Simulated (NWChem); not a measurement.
Isomers of C2H3FO2Si, each optimised at PBE0/def2-SVP with NWChem, gas phase unless a solvent is named. Flexible species stand in one conformer each, which need not be the lowest.  Relative energies count from the lowest isomer at each level and are electronic, without zero-point energy, on those geometries.

A: O=C1OC[Si@H]1F
B: C=C1O[SiH](F)O1
C: [C@@H]1(F)[SiH2]OC1=O
D: O=C1C[Si@@H](F)O1

| quantity | A | B | C | D |
|---|---|---|---|---|
| relative energy, PW6B95/def2-TZVP (kcal/mol) | 43.2 | 0.5 | 62.8 | 0.0 |
| relative energy, TPSSh/def2-TZVP (kcal/mol) | 40.5 | 1.1 | 59.9 | 0.0 |
| dipole (D), PBE0/def2-SVP | 3.78 | 1.64 | 4.18 | 3.69 |
| highest harmonic frequency (cm⁻¹), PBE0/def2-SVP | 3164 | 3334 | 3063 | 3187 |
| SMD solvation free energy in water, PBE0/def2-SVP (kcal/mol) | -4.1 | -1.9 | -5.0 | -5.3 |
